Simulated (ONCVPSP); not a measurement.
**Pseudopotential generation for curium: ONCV, LDA (Perdew-Wang 92), scalar-relativistic.**

Input for ONCVPSP 4.0.1:

```
# ATOM AND REFERENCE CONFIGURATION
# atsym  z   nc   nv     iexc    psfile
  Cm 96.00   13    5  -001012      upf
#
#   n    l    f
    1    0    2.00
    2    0    2.00
    2    1    6.00
    3    0    2.00
    3    1    6.00
    3    2   10.00
    4    0    2.00
    4    1    6.00
    4    2   10.00
    4    3   14.00
    5    0    2.00
    5    1    6.00
    5    2   10.00
    5    3    6.50
    6    0    2.00
    6    1    6.00
    6    2    1.50
    7    0    2.00
#
# PSEUDOPOTENTIAL AND OPTIMIZATION
# lmax
    3
#
#   l,   rc,      ep,       ncon, nbas, qcut
    0    1.80    0.00    4    8    6.90
    1    1.80    0.00    5    8    4.40
    2    2.35    0.00    3    6    4.60
    3    1.25    0.00    4    9   15.10
#
# LOCAL POTENTIAL
# lloc, lpopt,  rc(5),   dvloc0
    4    1    1.20    2.00
#
# VANDERBILT-KLEINMAN-BYLANDER PROJECTORs
# l, nproj, debl
    0    2    1.00
    1    2    2.00
    2    2    1.80
    3    2    3.60
#
# MODEL CORE CHARGE
# icmod, fcfact, rcfact
    2    0.55    0.65
#
# LOG DERIVATIVE ANALYSIS
# epsh1, epsh2, depsh
   -4.00    5.00    0.02
#
# OUTPUT GRID
# rlmax, drl
    6.00    0.01
#
# TEST CONFIGURATIONS
# ncnf
    4
# nvcnf
#   n    l    f
    5
    5    3    7.00
    6    0    2.00
    6    1    6.00
    6    2    1.00
    7    0    2.00
#
    5
    5    3    7.00
    6    0    2.00
    6    1    6.00
    6    2    1.00
    7    0    1.00
#
    5
    5    3    7.00
    6    0    2.00
    6    1    6.00
    6    2    1.00
    7    0    0.00
#
    5
    5    3    6.00
    6    0    2.00
    6    1    6.00
    6    2    2.00
    7    0    2.00
#
```

Command:

```bash
oncvpsp.x < Cm.dat > Cm.out
```

Resulting log (shortened: citation, most of the input echo, consistency checks and plot data are left out):

```
ONCVPSP  (Optimized Norm-Conservinng Vanderbilt PSeudopotential)
scalar-relativistic version 4.0.1

#   n    l    f        energy (Ha)
    1    0    2.00    -4.7367563E+03
    2    0    2.00    -9.0057728E+02
    2    1    6.00    -7.3582076E+02
    3    0    2.00    -2.3064989E+02
    3    1    6.00    -1.8542816E+02
    3    2   10.00    -1.4893768E+02
    4    0    2.00    -6.0374762E+01
    4    1    6.00    -4.5641063E+01
    4    2   10.00    -3.1776408E+01
    4    3   14.00    -1.7394971E+01
    5    0    2.00    -1.3857358E+01
    5    1    6.00    -9.1866118E+00
    5    2   10.00    -4.5372857E+00
    5    3    6.50    -3.2368354E-01
    6    0    2.00    -2.1289676E+00
    6    1    6.00    -1.0043254E+00
    6    2    1.50    -9.6171049E-02
    7    0    2.00    -1.8117794E-01

Reference configufation results
  iterations    28
  all-electron total energy (Ha)   -3.12102743D+04

Begin loop to  construct optimized pseudo wave functions
and semi-local pseudopoentials for all angular momenta

Calculating optimized projector #   1

 for l=   0

    Fraction of norm inside rc  0.865324
    Optimizing pswf for qcut=   6.91 a_B^-1,  ecut=  23.85 Ha
    Residual kinetic energy error=  3.43D-06 Ha
 ERROR pspot:  first pseudo wave function has node,          program will stop
 ERROR pspot: try changing psp parameters for this l
```

The run stopped because the optimised pseudo-wave of the first projector has a node, so the radial equation cannot be inverted for a potential.

The run took about 0.2 s on one core of a shared server CPU.
